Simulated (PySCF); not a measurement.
Assigning NMR signals

Atoms are numbered as in `[F:1][Si:2]([F:3])([F:4])[O:5][CH2:6][CH2:7][SiH3:8]`; H(Xn) means a hydrogen on atom n.

Computational details: shielding tensors at PBE0/pcSseg-1 (GIAO), coordinates at the GFN2-xTB level, in PySCF 2.14 (equivalent nuclei averaged, a single conformation, non-relativistic Hamiltonian, no solvent).

References, each an isolated molecule treated in the same way: ¹³C (186.93 ppm) and ¹H (31.72 ppm) against TMS.

Task: Assign these signals to the numbered atoms. ¹³C{¹H} NMR (computed): δ 67.0, 15.6.

Result: 
```tsv
δ (ppm)	atoms	environment	reason
67.0	C6	sp3 CH2 bonded to O	the inductive effect lowers its shielding
15.6	C7	sp3 CH2 bonded to Si	–
```

Task: Assign these signals to the numbered atoms. ¹H NMR (600 MHz, computed): δ 4.24 (t, 2H), 3.80 (t, 3H), 1.39 (m, 2H).

Result: 
```tsv
δ (ppm)	atoms	environment	reason
4.24	H(C6)	hydrogen on an sp3 CH2 bonded to O	its carbon carries O, which withdraws density
3.80	H(Si8)	hydrogen on a silicon bonded to C	–
1.39	H(C7)	hydrogen on an sp3 CH2 bonded to Si	–
```

Splittings by ¹⁹F in the carbon and heteronuclear signals aren't shown, as no couplings were computed. Shifts are as computed. Against solution values, carbons near 30 ppm lie about +3 ppm off and those near 130 ppm about +5 ppm. Of 1211 compounds with measured shifts, 218 miss one by over three times the rms of a fit or turn the order of signals round; such compounds aren't used in these exercises. No couplings were computed; multiplicities are counted from neighbouring protons, with m where these are inequivalent, close in shift, in a saturated or five-membered ring or joined by F or P, and br s for small geminal =CH2 splittings.

The PBE0/pcSseg-1 NMR shielding run behind this (15 atoms in its input) took 34 s (wall time) on one thread of Intel Xeon Platinum 8259CL, with a peak memory of 0.82 GiB. The host was shared with other jobs.
